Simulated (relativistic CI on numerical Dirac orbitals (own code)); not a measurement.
## Energy levels of Md96+

These numbers are calculated, not measured: Dirac-Coulomb-Breit CI, KLI orbitals optimised for each configuration, QED by a radiative potential, unscaled Slater integrals (own radial code, finite nucleus).

CI space (outside the closed core 1s2): 2s2 2p, 2s 2p2, 2p3, 2s2 3s, 2s2 3p, 2s2 3d, 2p2 3s, 2p2 3p, 2p2 3d, 2s 2p 3s, 2s 2p 3p, 2s 2p 3d, 2s2 4s, 2s2 4p, 2s2 4d, 2s2 4f. Levels of other configurations are missing.

The lowest level is 2s2 2p 2P°_1/2, with 100 % of that term; Hund's rules for 2s2 2p give 2P° with J = 1/2, in agreement.

| No. | Configuration | Term | J | E (10³ cm⁻¹) | % | Next component (%) | Landé g | Lifetime (s) |
| --- | --- | --- | --- | --- | --- | --- | --- | --- |
| 1 | 2s2 2p | 2P° | 1/2 | 0 | 100 |  | 0.558 |  |
| 2 | 2s 2p2 | 4P | 1/2 | 3912 | 46 | 33 2S | 1.919 | 1.65e-11 |
| 3 | 2s2 2p | 2P° | 3/2 | 52797 | 99 | 1 2p3 2P° | 1.263 | 3.46e-13 |
| 4 | 2s 2p2 | 4P | 3/2 | 55537 | 89 | 8 2D | 1.575 | 2.21e-13 |
| 5 | 2s 2p2 | 2D | 5/2 | 55869 | 66 | 34 4P | 1.253 | 1.83e-11 |
| 6 | 2s 2p2 | 2D | 3/2 | 56880 | 60 | 39 2P | 0.942 | 2.89e-15 |
| 7 | 2s 2p2 | 2P | 1/2 | 56901 | 67 | 33 4P | 1.275 | 2.77e-15 |
| 8 | 2p3 | 2P° | 3/2 | 60837 | 49 | 27 2D° | 1.267 | 3.85e-15 |
| 9 | 2s 2p2 | 4P | 5/2 | 108516 | 66 | 34 2D | 1.385 | 1.17e-14 |
| 10 | 2s 2p2 | 2S | 1/2 | 109922 | 67 | 21 4P | 1.883 | 3.59e-15 |
| 11 | 2s 2p2 | 2P | 3/2 | 109932 | 57 | 33 2D | 1.136 | 1.86e-15 |
| 12 | 2p3 | 4S° | 3/2 | 112956 | 56 | 44 2D° | 1.404 | 1.89e-15 |
| 13 | 2p3 | 2D° | 5/2 | 113096 | 100 |  | 1.122 | 1.93e-15 |
| 14 | 2p3 | 2P° | 1/2 | 113887 | 100 |  | 0.558 | 1.83e-15 |
| 15 | 2p3 | 2P° | 3/2 | 166403 | 50 | 28 2D° | 1.259 | 1.26e-15 |
| 16 | 2s2 3s | 2S | 1/2 | 185953 | 98 | 1 2p2 3s 2S | 1.957 | 6.41e-16 |
| 17 | 2s2 3p | 2P° | 1/2 | 187155 | 97 | 1 2s 2p 3s 2P° | 0.629 | 1.62e-14 |
| 18 | 2s 2p 3s | 4P° | 1/2 | 188547 | 86 | 13 2P° | 2.343 | 7.07e-16 |
| 19 | 2s 2p 3s | 4P° | 3/2 | 188817 | 57 | 43 2P° | 1.474 | 6.47e-16 |
| 20 | 2s 2p 3s | 2P° | 1/2 | 189314 | 96 | 2 4P° | 0.597 | 7.50e-16 |
| 21 | 2s 2p 3p | 4D | 1/2 | 189540 | 72 | 22 2P | 0.213 | 1.11e-15 |
| 22 | 2s 2p 3p | 4D | 3/2 | 189796 | 38 | 36 2D | 1.029 | 4.38e-16 |
| 23 | 2s 2p 3p | 4P | 1/2 | 190556 | 44 | 32 2S | 1.845 | 7.25e-16 |
| 24 | 2p2 3s | 4P | 1/2 | 193082 | 44 | 32 2S | 1.959 | 7.85e-16 |
| 25 | 2p2 3p | 2P° | 1/2 | 193966 | 47 | 37 4D° | 0.622 | 2.86e-16 |
| 26 | 2s2 3p | 2P° | 3/2 | 202765 | 99 | 1 2p2 3p 2P° | 1.303 | 1.10e-14 |
| 27 | 2s2 3d | 2D | 3/2 | 203386 | 98 | 1 2p2 3d 2D | 0.769 | 1.38e-16 |
| 28 | 2s 2p 3p | 4P | 3/2 | 205348 | 32 | 26 4D | 1.376 | 2.03e-15 |
| 29 | 2s 2p 3p | 2D | 5/2 | 205637 | 43 | 40 4D | 1.274 | 1.03e-14 |
| 30 | 2s 2p 3p | 2D | 3/2 | 205719 | 42 | 26 2P | 1.208 | 9.20e-16 |
| 31 | 2s 2p 3p | 2P | 1/2 | 205757 | 45 | 29 2S | 1.348 | 5.54e-16 |
| 32 | 2s 2p 3d | 4F° | 3/2 | 205860 | 66 | 17 2D° | 0.582 | 4.95e-16 |
| 33 | 2s 2p 3d | 2F° | 5/2 | 206155 | 39 | 36 4F° | 0.957 | 9.21e-16 |
| 34 | 2s 2p 3d | 2P° | 3/2 | 206320 | 30 | 27 2D° | 1.084 | 1.20e-16 |
| 35 | 2s 2p 3d | 4D° | 1/2 | 206367 | 51 | 43 2P° | 0.458 | 1.12e-16 |
| 36 | 2s2 3d | 2D | 5/2 | 206975 | 98 | 1 2p2 3d 2D | 1.172 | 1.73e-16 |
| 37 | 2s 2p 3d | 4P° | 5/2 | 209491 | 32 | 31 4D° | 1.281 | 1.72e-16 |
| 38 | 2p2 3p | 2P° | 3/2 | 209663 | 27 | 14 4D° | 1.260 | 4.56e-16 |
| 39 | 2s 2p 3d | 2F° | 7/2 | 209778 | 43 | 34 4F° | 1.189 | 1.74e-16 |
| 40 | 2s 2p 3d | 2F° | 5/2 | 209904 | 43 | 28 2D° | 1.064 | 1.72e-16 |
| 41 | 2s 2p 3d | 2P° | 3/2 | 210037 | 30 | 25 2D° | 1.183 | 2.07e-16 |
| 42 | 2p2 3d | 2D | 3/2 | 210221 | 43 | 31 4F | 0.768 | 8.70e-16 |
| 43 | 2p2 3d | 2D | 5/2 | 213871 | 37 | 17 4D | 1.172 | 1.73e-16 |
| 44 | 2s 2p 3s | 4P° | 5/2 | 241545 | 100 |  | 1.528 | 9.89e-16 |
| 45 | 2s 2p 3s | 2P° | 3/2 | 241930 | 74 | 26 4P° | 1.351 | 5.50e-16 |

Energies count from the lowest computed level; ° marks odd parity; lifetimes are radiative, by E1, M1, E2, M2 decay to levels of this space only.

The mean weight of the leading LS term, summed over parents, in these 45 levels is 63 %, and that of the leading jj configuration (from the same eigenvectors) 98 %, so jj coupling describes them better and the LS labels are nominal.

At this charge energies of transitions that change n are usually good to better than 1 %, and those within a shell (Δn = 0) to a few per cent.

LS names give the leading component of a level, which can be under half, so a name can repeat, a term be missing and a line seem to break the LS rules.

Timing: the calculation behind this took 0.55 s (wall time) on one thread (processor not recorded).
